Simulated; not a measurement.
Isolated molecules relaxed with PBE0-D4/def2-TZVP; ΔE leaves out vibrations. CCSD(T)/CBS is the MP2 limit (def2-TZVPP, def2-QZVPP) plus CCSD(T) − MP2 in def2-TZVPP, frozen cores. DFT in def2-TZVPP. B3LYP here is the variant with VWN-RPA as its local correlation; programs differ in this. For Ge outer-core shells are correlated without core-valence functions, which leaves a few kJ/mol of doubt a bond. Scalar relativity is left out up to krypton. Each species was taken in one conformer, which may not be the lowest.

Reaction (formal exchange of groups at the Si–C bond): `O[SiH2]/C=[CH]\[GeH2][OH]` + `[CH3][AlH][OH]` → `[CH3][Al]([OH])[SiH2]O` + `C=[CH][GeH2][OH]`

```csv
level,ΔE (kJ/mol),difference from CCSD(T)/CBS
PBE-D4,4.1,-13.5
r2SCAN-D4,15.0,-2.6
PBE0-D4,8.4,-9.2
B3LYP-D4,17.3,-0.3
ωB97X-V,16.6,-1.0
ωB97M-V,24.2,6.6
B2PLYP,15.5,-2.1
PBE,-1.1,-18.7
r2SCAN,13.8,-3.8
PBE0,4.1,-13.5
B3LYP,8.8,-8.8
HF/def2-TZVPP,17.0,-0.6
MP2/def2-TZVPP,24.9,7.3
SCS-MP2/def2-TZVPP,22.8,5.2
CCSD/def2-TZVPP,16.4,-1.2
CCSD(T)/def2-TZVPP,16.8,-0.8
HF/def2-QZVPP,17.0,-0.6
MP2/def2-QZVPP,25.4,7.8
SCS-MP2/def2-QZVPP,23.1,5.5
HF/CBS(def2),17.0,-0.6
MP2/CBS(def2),25.7,8.1
CCSD/CBS(def2),17.2,-0.4
CCSD(T)/CBS,17.6,0
```

Largest T1 diagnostic among the species: 0.012.

The D4 term adds +8.5 kJ/mol with B3LYP and +4.3 kJ/mol with PBE0; it sums over pairs of atoms, weighted by their polarisabilities, and B3LYP, whose exchange is more repulsive, gets the larger term. From PBE to PBE0 (25 % exact exchange), in def2-TZVPP and without D4, ΔE moves by +5.2 kJ/mol.

CCSD(T)/CBS has its own doubt, a few kJ/mol and more with outer-core shells, so smaller differences from it don't rank the levels.

Wall times of runs on species here (8 to 14 atoms): PBE-D4/def2-TZVPP single point (4 runs), 1.9 to 3.1 s each on 2 to 4 threads, plus one NVIDIA H100 GPU for one of the runs; PBE0-D4/def2-TZVP vibrational analysis, 98 s on 2 threads. They ran on various AMD EPYC, Arm Neoverse and Intel Xeon processors (where recorded). Some hosts and some GPUs were shared with other jobs. The program was a development build.
